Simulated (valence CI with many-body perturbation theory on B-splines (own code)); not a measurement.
The numbers below are computed, except where a source is named.
## Sensitivity of CI+MBPT for Ra17+

Level of theory: configuration interaction combined with many-body perturbation theory (CI+MBPT): three valence electrons over a frozen Dirac-Fock core [Xe] 4f14, a basis of 6 s, 6 p, 5 d, 5 f, 1 g functions for each j, with the one-electron correlation potential Σ1 (screened to all orders), the two-electron term Σ2, the three-electron term Σ3, Breit, model QED; selected single and double excitations, second order for the rest, scaled by the run's own slope (own B-spline code, finite nucleus).

No measured levels were compared; by estimate terms of the open shell hold to 2 to 4 % of their energy, and close levels can change places. The list stops below the first excitations out of the core. Only levels of the ground parity were solved; by the run's estimate the other parity begins above the list, which can be wrong where configurations are misplaced.

The reference run has the lowest level (5d3/2^3) J=3/2 and an ionisation energy of 383.013 eV. Its largest variational space holds 3079 state functions.

Levels are named by their leading jj configuration (3d3/2^4 stands for four electrons in 3d with j = 3/2), which in mixed levels can hold well under half, so a name can repeat and another be missing. Letters in brackets count levels of one name in rising energy.

Changed runs:
A. cutoff of virtual states (hartree) 15488 → 1320
B. Breit term on → off; averaging of valence orbitals over low configurations on → off
C. cutoff of virtual states (hartree) 15488 → 2640
D. start configuration 5d3 → 6d3 (bad on purpose)

Excitation energies of the reference run in cm⁻¹, and shifts in cm⁻¹:

| Level | Reference | A | B | C |
| --- | --- | --- | --- | --- |
| (5d3/2^2 5d5/2) J=5/2 [a] | 45505 | -15 | +976 | -5.9 |
| (5d3/2^2 5d5/2) J=3/2 | 55835 | -15 | +884 | -5.6 |
| (5d3/2^2 5d5/2) J=7/2 | 60505 | -16 | +1083 | -6.2 |
| (5d3/2^2 5d5/2) J=9/2 | 62860 | -15 | +1059 | -5.8 |
| (5d3/2^2 5d5/2) J=1/2 | 63364 | -15 | +925 | -5.8 |
| (5d3/2^2 5d5/2) J=5/2 [b] | 93326 | -19 | +1100 | -7.0 |
| (5d3/2 5d5/2^2) J=7/2 [a] | 106651 | -30 | +1897 | -12 |
| (5d3/2 5d5/2^2) J=9/2 | 112724 | -31 | +2021 | -12 |
| (5d3/2 5d5/2^2) J=3/2 [a] | 119914 | -31 | +1862 | -12 |
| (5d3/2 5d5/2^2) J=1/2 | 123991 | -31 | +1879 | -12 |
| (5d3/2 5d5/2^2) J=11/2 | 128225 | -31 | +2053 | -12 |
| (5d3/2 5d5/2^2) J=5/2 [a] | 129176 | -29 | +1748 | -11 |
| Ionisation energy (eV) | 383.013 | -0.014 | +0.218 | -0.0034 |

Run D: It gave no result: the start configuration must fill the lowest shells above the core. The program said: "6d is not the lowest shell of its kind above the core".

Timing: 4 of the runs behind this took 50 to 57 s of wall time each, on one thread of Arm Neoverse V1. The hosts were shared with other jobs.
